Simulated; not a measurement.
All-electron atom: the meitnerium ion Mt0.75+ in [Rn] 5f14 6d(up 5, down 1.25) 7s2 (fractional occupations, a model configuration).

Calculated with a radial shooting solver on a logarithmic mesh with Libxc functionals: scalar-relativistic Kohn-Sham, PBE, spin-polarised, spherical densities, finite nucleus; Fermi nuclear charge, rms radius 6.02 fm (estimated from 0.836 A^(1/3) + 0.57 fm).

Energy parts (hartree):
part                        energy
total                  -43589.1462
kinetic                 56377.7966
electron-nucleus      -114964.4448
Hartree                 15644.9946
exchange-correlation     -647.4927

Orbitals (lengths in bohr, moments of r in powers of bohr; r(90%) holds 90 % of the orbital's charge):
orbital  occ.  eigenvalue (hartree)  r(90%)      <r>
1s up       1             -6558.934  0.0196  0.01033
1s down     1             -6558.934  0.0196  0.01033
2s up       1             -1317.487  0.0685  0.04335
2s down     1             -1317.482  0.0685  0.04335
2p up       3             -1009.205  0.0708  0.04307
2p down     3             -1009.202  0.0708  0.04307
3s up       1             -350.3991   0.167   0.1129
3s down     1             -350.3977   0.167   0.1129
3p up       3             -267.7909   0.182   0.1216
3p down     3             -267.7894   0.182   0.1216
3d up       5             -214.6041   0.173   0.1120
3d down     5             -214.6012   0.173   0.1120
4s up       1             -98.51041   0.344   0.2409
4s down     1             -98.50709   0.344   0.2410
4p up       3             -71.74519   0.386   0.2683
4p down     3             -71.74226   0.386   0.2683
4d up       5             -51.48914   0.408   0.2770
4d down     5             -51.48561   0.408   0.2770
4f up       7             -32.24886   0.402   0.2639
4f down     7             -32.24547   0.402   0.2639
5s up       1             -24.86266   0.673   0.4786
5s down     1             -24.85453   0.673   0.4786
5p up       3             -16.03955   0.780   0.5509
5p down     3             -16.03257   0.780   0.5509
5d up       5              -8.77558   0.902   0.6251
5d down     5              -8.76885   0.901   0.6249
5f up       7              -2.11891    1.18   0.7767
5f down     7              -2.10372    1.17   0.7730
6s up       1              -4.40532    1.41    1.001
6s down     1              -4.37231    1.40   0.9963
6p up       3              -2.15989    1.80    1.260
6p down     3              -2.09677    1.79    1.252
6d up       5              -0.50220    2.85    1.883
6d down  1.25              -0.42312    2.96    1.924
7s up       1              -0.54735    3.66    2.528
7s down     1              -0.48635    3.81    2.610

The highest occupied level is 6d down at -11.514 eV. The electron density at the nucleus is 3.075e+07 e/bohr^3 (large components only). Spin moment in Bohr magnetons: 3.75. The spin density at the nucleus is -3.7 e/bohr^3 (1s -0.3, 2s -8.5, 3s 3.1, 4s 5.4, 5s 0.6, 6s -127.5, 7s 123.4). The density falls to 0.001 e/bohr^3 at r = 4.30 bohr.

The run behind this took 0.55 s on one thread (processor not recorded).
